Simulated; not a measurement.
(iPr2Al-mu-Cl)2 (C₁₂H₂₈Al₂Cl₂) was relaxed with r2SCAN-D4 (def2-SVP) in these states: charge +1 doublet, neutral singlet. The geometries follow in no particular order.

A:

```xyz
44

Al    0.4178   -1.3666    0.5477
C     0.6556   -1.3809    2.5004
C     2.1328   -1.5586    2.8824
C    -0.2188   -2.4677    3.1449
C     0.5522   -2.9492   -0.6170
C    -0.7699   -3.7370   -0.5954
C     1.0126   -2.6919   -2.0566
Cl    1.6402    0.4289   -0.3245
Al   -0.3446    1.6362   -0.6013
C    -0.6272    1.9695   -2.5178
C    -0.5075    0.7307   -3.4127
C     0.3046    3.0953   -2.9961
C    -0.4699    2.9948    0.8152
C    -1.8359    3.6975    0.7385
C    -0.1884    2.4822    2.2321
Cl   -1.5764   -0.2387    0.0516
H     0.3192   -0.3982    2.8839
H     2.5410   -2.5155    2.5084
H     2.7688   -0.7512    2.4807
H     2.2697   -1.5660    3.9802
H    -0.1110   -2.4760    4.2460
H    -1.2919   -2.3287    2.9264
H     0.0606   -3.4775    2.7936
H     1.3217   -3.5781   -0.1184
H    -1.1019   -3.9885    0.4273
H    -1.5854   -3.1647   -1.0724
H    -0.6801   -4.6899   -1.1496
H     1.1116   -3.6373   -2.6221
H     1.9858   -2.1751   -2.1037
H     0.2865   -2.0665   -2.6047
H    -1.6711    2.3435   -2.5902
H    -1.2071   -0.0678   -3.1142
H    -0.7164    0.9724   -4.4715
H     0.5109    0.3057   -3.3753
H     0.1871    4.0215   -2.4070
H     0.1153    3.3573   -4.0539
H     1.3668    2.7969   -2.9301
H     0.3097    3.7454    0.5630
H    -1.9125    4.5190    1.4752
H    -2.6632    2.9982    0.9584
H    -2.0319    4.1351   -0.2558
H    -0.9298    1.7228    2.5382
H     0.8096    2.0207    2.3189
H    -0.2396    3.2978    2.9772
```

B:

```xyz
44

Al   -0.896   -1.129   -0.266
C    -2.733   -0.744   -1.006
C    -3.777   -1.122    0.032
C    -2.900   -1.417   -2.357
C    -0.404   -3.069   -0.076
C     0.089   -3.565   -1.429
C     0.585   -3.278    1.063
Cl   -0.553    0.134    1.607
Al    1.009    1.457    0.446
C     2.807    1.214    1.232
C     3.198   -0.246    1.443
C     2.880    2.051    2.512
C     0.186    3.209    0.026
C     1.166    4.010   -0.835
C    -1.205    3.090   -0.592
Cl    0.709    0.034   -1.403
H    -2.658    0.357   -1.116
H    -3.814   -2.210    0.212
H    -3.633   -0.611    0.997
H    -4.782   -0.835   -0.334
H    -3.861   -1.104   -2.811
H    -2.110   -1.150   -3.078
H    -2.942   -2.516   -2.271
H    -1.387   -3.519    0.168
H    -0.627   -3.390   -2.249
H     1.056   -3.115   -1.710
H     0.248   -4.660   -1.383
H     0.794   -4.360    1.166
H     0.206   -2.930    2.036
H     1.553   -2.788    0.870
H     3.466    1.667    0.460
H     3.177   -0.829    0.508
H     4.229   -0.311    1.839
H     2.545   -0.744    2.179
H     2.639    3.114    2.345
H     3.903    2.019    2.932
H     2.207    1.667    3.298
H     0.107    3.681    1.028
H     0.775    5.029   -1.013
H     1.314    3.553   -1.829
H     2.155    4.128   -0.362
H    -1.175    2.592   -1.576
H    -1.910    2.544    0.056
H    -1.636    4.094   -0.760
```

**Question.** Judge from the bond lengths which geometry belongs to which state (an estimate).

**Answer.** A is the neutral singlet (Al1–Cl16 2.344 Å, Al1–Cl8 2.341 Å, Al1–C2 1.967 Å); B is the charge +1 doublet (Al1–Cl16 2.285 Å, Al1–Cl8 2.285 Å, Al1–C2 2.017 Å).

Of two timed runs behind this (r2SCAN-D4/def2-SVP relaxation; inputs of 44 atoms), the shorter needed 51 s of wall time and the longer 54 s, on one NVIDIA H100 GPU, with 2 threads of AMD EPYC 7R13. Launch command: `dft run in.yaml --threads 2 --pin off --events-out ev --progress --plain --max-ram 32768MiB --backend cuda --devices 0, --max-vram 18GiB`. The hosts and some GPUs were shared, and the program was a development build.
